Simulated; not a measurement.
Values are calculated unless marked as measured or tabulated.
U2+, 90 electrons, occupied as [Rn] 5f4 (the NIST ground configuration).

Level of theory: scalar-relativistic Kohn-Sham, PBE, spin-unpolarised, spherical densities, point nucleus (a radial shooting solver on a logarithmic mesh with Libxc functionals).

Energy parts (hartree):
total: -27978.4200
kinetic: 32950.6044
electron-nucleus: -70838.7741
Hartree: 10381.5225
exchange-correlation: -471.7729

Orbitals (lengths in bohr, moments of r in powers of bohr; r(90%) holds 90 % of the orbital's charge):
| orbital | occ. | eigenvalue (hartree) | <1/r> | <r^2> | <r^4> | r(90%) |
|---|---|---|---|---|---|---|
| 1s | 2 | -4267.333 | 123.1 | 0.0002612 | 1.951e-07 | 0.0253 |
| 2s | 2 | -798.1382 | 28.98 | 0.003904 | 0.00002674 | 0.0895 |
| 2p | 6 | -662.6441 | 24.15 | 0.003496 | 0.00002441 | 0.0874 |
| 3s | 2 | -201.7472 | 10.68 | 0.02501 | 0.0009437 | 0.217 |
| 3p | 6 | -164.1557 | 9.319 | 0.02685 | 0.001128 | 0.228 |
| 3d | 10 | -131.6691 | 8.647 | 0.02236 | 0.0008713 | 0.214 |
| 4s | 2 | -51.64983 | 4.656 | 0.1156 | 0.01909 | 0.458 |
| 4p | 6 | -39.37798 | 4.092 | 0.1350 | 0.02658 | 0.498 |
| 4d | 10 | -27.06566 | 3.697 | 0.1474 | 0.03345 | 0.529 |
| 4f | 14 | -14.01420 | 3.353 | 0.1473 | 0.03874 | 0.550 |
| 5s | 2 | -11.71997 | 2.096 | 0.4973 | 0.3467 | 0.941 |
| 5p | 6 | -7.93536 | 1.806 | 0.6345 | 0.5755 | 1.07 |
| 5d | 10 | -3.96571 | 1.493 | 0.8918 | 1.209 | 1.29 |
| 5f | 4 | -0.49131 | 0.8816 | 2.988 | 21.01 | 2.56 |
| 6s | 2 | -2.13568 | 0.8855 | 2.462 | 8.715 | 2.11 |
| 6p | 6 | -1.25199 | 0.7000 | 3.794 | 21.45 | 2.65 |

The highest occupied level is 5f at -13.369 eV. The density falls to 0.001 e/bohr^3 at r = 3.85 bohr.

Timing: the calculation behind this took 0.18 s (wall time) on one thread (processor not recorded).
